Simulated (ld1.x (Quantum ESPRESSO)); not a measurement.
**Transferability test, TM potential for Ti (Z = 22)**

```json
{"Element": "titanium", "Generator": "ld1.x (Quantum ESPRESSO) 7.5", "Type": "norm-conserving Troullier–Martins (Kleinman–Bylander form)", "Functional": "LDA (PZ)", "Relativity": "scalar-relativistic", "Frozen core": "[Ne] 3s2", "Valence charge": "10", "Reference configuration": "3p6 3d2 4s1 4p0 (charge +1)", "Partial waves": "4s (bound): rc 2.15 bohr; 3p (bound): rc 1.00 bohr; 3d (bound): rc 1.35 bohr", "Local potential": "the d channel", "Core correction": "Bessel-smoothed model core inside 0.45 bohr"}
```

Energies are relative to the spin-unpolarised reference configuration 3p6 3d2 4s1 4p0; without spin polarisation the order of configurations can differ from experiment. Spin-polarised rows fill each open shell by Hund’s rule, majority spin first.

```csv
valence configuration,charge,ΔE all-electron (eV),error AE − PS (meV)
3p6 3d2 4s2 4p0,0,-7.536,+2.2
3p6 3d2 4s0 4p0,+2,13.800,-7.1
3p6 3d1 4s0 4p0,+3,40.990,+4.3
3p6 3d1 4s2 4p0,+1,2.444,-35
3p6 3d3 4s0 4p0,+1,0.023,-57
3p5 3d2 4s2 4p0,+1,37.972,-79
3p6 3d2 4s0 4p1,+1,3.848,-23
3p6 3d2 4s1 4p0 (spin-polarised),+1,-1.244,+20
3p6 3d2 4s2 4p0 (spin-polarised),0,-8.206,+25
```

Levels in the configuration 3p6 3d2 4s1 4p0 (spin-polarised):

```tsv
level	all-electron (eV)	pseudo (eV)
3p up	-46.782	-46.809
3d up	-12.281	-12.292
4s up	-11.120	-11.117
3p down	-45.044	-44.993
```

These tests converged, but a pseudo level misses the all-electron one widely, so the file describes the atom poorly there or has found another state: 3p6 3d1 4s0 4p0: empty 4s by 2.8 eV (a node warning on the way).

Note: ghost state, extra bound levels that the all-electron valence spectrum of the same l lacks: s at -186.1 eV. A true bound ghost makes a file unfit for plane-wave use.

The run behind this took 2 s on one thread (processor not recorded).
